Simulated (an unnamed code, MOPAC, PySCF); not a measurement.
Species: C₂H₅O₂Si, net charge 0, doublet state. SMILES: [CH2]C(=O)O[SiH3]
Geometry: optimised at B3LYP-D3(BJ)/def2-TZVP (unnamed code).

Unscaled harmonic wavenumbers (cm⁻¹) in rising order, each level at the stationary point that it reaches from this structure (no distance between atoms moves by over 0.3 Å); the order of modes can differ between levels, and a negative number is imaginary. B3LYP-D3(BJ)/def2-TZVP (PySCF, at the structure above): 113, 148, 182, 315, 385, 599, 619, 696, 714, 789, 794, 952, 956, 968, 1002, 1021, 1293, 1461, 1648, 2260, 2267, 2269, 3173, 3292.

PM3 (MOPAC): 104, 121, 156, 185, 380, 511, 560, 625, 661, 737, 832, 870, 871, 890, 978, 1106, 1309, 1504, 1908, 1932, 1939, 1961, 3130, 3182. Zero-point energy 37.8 against 39.9 kcal/mol; where all levels lie over 400 cm⁻¹, the wavenumbers are on average 0.953 times those of B3LYP-D3(BJ)/def2-TZVP.

HF/3-21G (unnamed code): 123, 153, 186, 398, 468, 644, 663, 739, 774, 827, 835, 1019, 1029, 1059, 1081, 1131, 1297, 1531, 1603, 2321, 2327, 2346, 3358, 3479. Zero-point energy 42.0 against 39.9 kcal/mol; where all levels lie over 400 cm⁻¹, the wavenumbers are on average 1.055 times those of B3LYP-D3(BJ)/def2-TZVP.

HF/6-31G* (unnamed code): 116, 164, 189, 358, 407, 619, 646, 749, 753, 823, 861, 1046, 1056, 1056, 1086, 1111, 1422, 1590, 1859, 2426, 2432, 2432, 3363, 3484. Zero-point energy 43.0 against 39.9 kcal/mol; where all levels lie over 400 cm⁻¹, the wavenumbers are on average 1.077 times those of B3LYP-D3(BJ)/def2-TZVP.

B3LYP/6-31G* (unnamed code): 117, 148, 199, 331, 382, 592, 612, 699, 706, 765, 793, 955, 961, 968, 1000, 1024, 1312, 1479, 1678, 2279, 2290, 2293, 3200, 3317. Zero-point energy 40.2 against 39.9 kcal/mol; where all levels lie over 400 cm⁻¹, the wavenumbers are on average 1.002 times those of B3LYP-D3(BJ)/def2-TZVP.
